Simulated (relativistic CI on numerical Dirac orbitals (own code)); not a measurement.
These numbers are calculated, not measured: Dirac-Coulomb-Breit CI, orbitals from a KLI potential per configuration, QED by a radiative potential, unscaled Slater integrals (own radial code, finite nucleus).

The strongest absorption lines from the ground level of an ion, among the configurations computed and to levels below about 467 eV (vacuum wavelength in nm, gf): 2.7774 (4.1), 2.8711 (4.8), 4.4863 (1.7), 4.5344 (10), 4.7727 (4.3), 5.3844 (2.1), 5.4907 (2.3), 5.5994 (1.9).

Task: Which ion is it?
A. Cn⁴⁰⁺
B. Lv⁴⁶⁺
C. Cn⁴²⁺
D. Rf³⁴⁺

Result: C. Cn⁴²⁺ has 70 electrons and the ground level 5s2 5p6 5d2 3F_2; the strongest line goes to 5s2 5p6 5d 5f 3G°_3. The pattern of lines fixes the number of electrons, and along that sequence the line energies rise steadily with the charge (about as its square where n changes within one kind of shell, about linearly where n is kept but much faster in heavy ions where fine structure, which grows about as Z⁴, sets the gap, and irregularly where shells cross), which fixes Z. Configurations outside the model, such as inner-shell arrays, can give stronger lines. At this charge energies of transitions that change n are usually good to better than 1 %, and those within a shell (Δn = 0) to a few per cent.

LS names give the leading component of a level, which can be under half, so a name can repeat, a term be missing and a line seem to break the LS rules.

The calculation behind this needed 2.2 s (wall time) on one thread of Arm Neoverse V1. The host was shared with other jobs.
